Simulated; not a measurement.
Q: Coulomb parameter of the 4f shell of the thulium ion Tm3+ in the model configuration [Xe] 4f11 6s1, as a second difference U = [E(n + 1) + E(n - 1) - 2 E(n)] / (1)^2 with all orbitals relaxed. "Bare": the charge of the atom changes with n. "Screened": the 6s shell takes up the change at fixed total charge, which measures U(4f,4f) + U(6s,6s) - 2 U(4f,6s). Method: Dirac Kohn-Sham, PBE, spin-unpolarised, spherical densities, finite nucleus; open shells are shared between the two j in proportion to 2j + 1; Fermi nuclear charge, rms radius 5.2256 fm; computed with a radial shooting solver on a logarithmic mesh with Libxc functionals. Estimate both.

A: U(bare) = 21.137 eV, U(screened by 6s) = 9.027 eV.

Time and hardware: 5 timed runs behind this needed 0.14 to 0.15 s of wall time each (median 0.14 s), on one thread (processor not recorded).
